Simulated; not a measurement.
**Nudged elastic band run: CH3AlSe**

The input (input.yaml):

```yaml
crystal:
  periodic: [false, false, false]
  atoms:
    - { symbol: C, position_ang: [-0.242085, -0.079366, -0.77391] }
    - { symbol: Al, position_ang: [0.246539, 0.428928, 1.017524] }
    - { symbol: Se, position_ang: [0.475747, -1.689867, 0.304561] }
    - { symbol: H, position_ang: [-1.281402, -0.255952, -1.079728] }
    - { symbol: H, position_ang: [0.398884, 0.115449, -1.643452] }
    - { symbol: H, position_ang: [0.402317, 1.480809, 2.174995] }
magnetization:
  spin_polarized: true
basis:
  gaussian: { orbitals: def2-SVP }
hamiltonian:
  xc: pbe0
  dispersion: d4
neb:
  order_check: false
  images: 9
  f_tol: 0.05
  max_iterations: 60
  final_atoms:
    - { symbol: C, position_ang: [0.54433675, 0.23045823, -0.79379323] }
    - { symbol: Al, position_ang: [0.37777042, 0.75181373, 0.90025063] }
    - { symbol: Se, position_ang: [-0.31277523, -1.39902672, -0.14461915] }
    - { symbol: H, position_ang: [-1.77398071, -1.22165586, -0.45479748] }
    - { symbol: H, position_ang: [0.83375432, 0.25830236, -1.84341481] }
    - { symbol: H, position_ang: [0.33089445, 1.38010926, 2.33636404] }
  initial_path:
    images:
      - { positions_ang: [[-0.242085, -0.079366, -0.77391], [0.246539, 0.428928, 1.017524], [0.475747, -1.689867, 0.304561], [-1.281402, -0.255952, -1.079728], [0.398884, 0.115449, -1.643452], [0.402317, 1.480809, 2.174995]] }
      - { positions_ang: [[-0.23317384, 0.01311006, -0.78174275], [0.25290621, 0.44502848, 1.02778086], [0.37780125, -1.66485362, 0.28785428], [-1.26300593, -0.42631662, -1.07923653], [0.42200558, 0.15860813, -1.64199777], [0.44346672, 1.47442456, 2.18733191]] }
      - { positions_ang: [[-0.22426267, 0.10558613, -0.78957549], [0.25927341, 0.46112896, 1.03803772], [0.27985551, -1.63984024, 0.27114756], [-1.24460986, -0.59668123, -1.07874505], [0.44512717, 0.20176726, -1.64054354], [0.48461645, 1.46804013, 2.19966881]] }
      - { positions_ang: [[-0.21535151, 0.19806219, -0.79740824], [0.26564062, 0.47722943, 1.04829458], [0.18190976, -1.61482686, 0.25444084], [-1.22621379, -0.76704585, -1.07825358], [0.46824875, 0.2449264, -1.63908931], [0.52576617, 1.46165569, 2.21200572]] }
      - { positions_ang: [[-0.20644035, 0.29053825, -0.80524098], [0.27200783, 0.49332991, 1.05855144], [0.08396402, -1.58981348, 0.23773411], [-1.20781773, -0.93741047, -1.07776211], [0.49137033, 0.28808553, -1.63763508], [0.5669159, 1.45527126, 2.22434262]] }
      - { positions_ang: [[-0.19752918, 0.38301432, -0.81307373], [0.27837504, 0.50943039, 1.0688083], [-0.01398173, -1.5648001, 0.22102739], [-1.18942166, -1.10777508, -1.07727064], [0.51449191, 0.33124466, -1.63618086], [0.60806562, 1.44888682, 2.23667953]] }
      - { positions_ang: [[-0.049156, 0.3525031, -0.80921763], [0.29825411, 0.55790706, 1.03509677], [-0.07374043, -1.53164543, 0.14789808], [-1.30633347, -1.13055124, -0.95277601], [0.57834439, 0.3166562, -1.67762765], [0.55263139, 1.43513131, 2.25661643]] }
      - { positions_ang: [[0.09921719, 0.32199188, -0.80536153], [0.31813319, 0.60638373, 1.00138523], [-0.13349913, -1.49849075, 0.07476878], [-1.42324528, -1.15332739, -0.82828138], [0.64219688, 0.30206774, -1.71907444], [0.49719715, 1.4213758, 2.27655333]] }
      - { positions_ang: [[0.24759038, 0.29148066, -0.80150543], [0.33801226, 0.65486039, 0.9676737], [-0.19325783, -1.46533607, 0.00163947], [-1.54015709, -1.17610355, -0.70378674], [0.70604936, 0.28747928, -1.76052123], [0.44176292, 1.40762028, 2.29649023]] }
      - { positions_ang: [[0.39596356, 0.26096944, -0.79764933], [0.35789134, 0.70333706, 0.93396216], [-0.25301653, -1.43218139, -0.07148984], [-1.6570689, -1.1988797, -0.57929211], [0.76990184, 0.27289082, -1.80196802], [0.38632869, 1.39386477, 2.31642714]] }
      - { positions_ang: [[0.54433675, 0.23045823, -0.79379323], [0.37777042, 0.75181373, 0.90025063], [-0.31277523, -1.39902672, -0.14461915], [-1.77398071, -1.22165586, -0.45479748], [0.83375432, 0.25830236, -1.84341481], [0.33089445, 1.38010926, 2.33636404]] }
```

Run as:

```bash
$ dft run input.yaml --threads 2 --pin off --max-ram 3072MiB --backend cpu --events-out ev --progress --plain --runs-dir out
```

Output, in part (warnings, iteration lines, the closing report on the highest movable image, with atoms numbered from 0):

```
NEB end point (image 0): max|allowed force component| = 9.469e-3 eV/Å (the criterion of neb.relax_end_points is 1.000e-2)
NEB end point (image 10): max|allowed force component| = 8.575e-3 eV/Å (the criterion of neb.relax_end_points is 1.000e-2)
NEB iter   1: max|band force component| = 3.442e0 eV/Å  barrier→ = 4.2691 eV  barrier← = 2.1089 eV  Δτ_max = 0.2000 Å  (476 SCF iters)
NEB iter   2: max|band force component| = 1.427e0 eV/Å  barrier→ = 3.4667 eV  barrier← = 1.3065 eV  Δτ_max = 0.2000 Å  (304 SCF iters)
NEB iter   3: max|band force component| = 1.983e0 eV/Å  barrier→ = 3.3338 eV  barrier← = 1.1736 eV  Δτ_max = 0.1017 Å  (303 SCF iters)
NEB iter   4: max|band force component| = 5.417e-1 eV/Å  barrier→ = 3.3010 eV  barrier← = 1.1408 eV  Δτ_max = 0.0758 Å  (302 SCF iters)
NEB iter   5: max|band force component| = 2.583e-1 eV/Å  barrier→ = 3.2982 eV  barrier← = 1.1380 eV  CI = image 6  Δτ_max = 0.0516 Å  (297 SCF iters)
NEB iter   6: max|band force component| = 2.877e-1 eV/Å  barrier→ = 3.3019 eV  barrier← = 1.1417 eV  CI = image 6  Δτ_max = 0.0235 Å  (298 SCF iters)
NEB iter   7: max|band force component| = 9.608e-2 eV/Å  barrier→ = 3.3010 eV  barrier← = 1.1408 eV  CI = image 6  Δτ_max = 0.0105 Å  (293 SCF iters)
NEB iter   8: max|band force component| = 5.773e-2 eV/Å  barrier→ = 3.2998 eV  barrier← = 1.1396 eV  CI = image 6  Δτ_max = 0.0081 Å  (284 SCF iters)
NEB iter   9: max|band force component| = 4.821e-2 eV/Å  barrier→ = 3.2992 eV  barrier← = 1.1390 eV  CI = image 6  Δτ_max = 0.0000 Å  (637 SCF iters)
Total energy: -73006.02112776 eV, -2682.9217911868 hartree
Atom 0 at     0.009842     0.448052    -0.906506 Å, force     0.043168    -0.014014     0.036729 eV/Å
Atom 1 at     0.313572     0.584389     0.892235 Å, force    -0.025622     0.010418    -0.023048 eV/Å
Atom 2 at    -0.103280    -1.696674     0.151438 Å, force     0.015785    -0.008586     0.009176 eV/Å
Atom 3 at    -1.162375    -0.933835    -0.591531 Å, force    -0.011938     0.015047    -0.013373 eV/Å
Atom 4 at     0.566552     0.307749    -1.841945 Å, force    -0.025282     0.002739    -0.006327 eV/Å
Atom 5 at     0.375689     1.290319     2.296299 Å, force     0.003890    -0.005604    -0.003158 eV/Å
Dipole moment:     0.153325     0.148066     0.241667 e Å
```

The forces met the threshold. A vibrational analysis at the climbing image gives one clearly imaginary mode, 1041i cm⁻¹: a first-order saddle point. The orbitals stay closed-shell, which can raise the energy where a bond breaks towards radicals; this wasn't checked here.

Final band (atoms are numbered from 1 in the order of the input):

| image | path coordinate (Å) | energy (kJ/mol) | C1–H4 (Å) | Se3–H4 (Å) |
| --- | --- | --- | --- | --- |
| 0 | 0.00 | 0.0 | 1.10 | 2.66 |
| 1 | 0.23 | 12.8 | 1.09 | 2.46 |
| 2 | 0.46 | 53.2 | 1.09 | 2.25 |
| 3 | 0.70 | 117.7 | 1.13 | 2.02 |
| 4 | 0.93 | 211.2 | 1.29 | 1.80 |
| 5 | 1.16 | 295.2 | 1.55 | 1.62 |
| 6 | 1.39 | 318.3 | 1.84 | 1.50 |
| 7 | 1.64 | 301.0 | 2.09 | 1.46 |
| 8 | 1.90 | 260.8 | 2.30 | 1.45 |
| 9 | 2.15 | 221.6 | 2.52 | 1.47 |
| 10 | 2.41 | 208.4 | 2.76 | 1.50 |

Run time: 2.5 min on 2 threads of Intel(R) Xeon(R) Platinum 8488C (Sapphire Rapids) (shared host), peak memory 0.28 GiB.
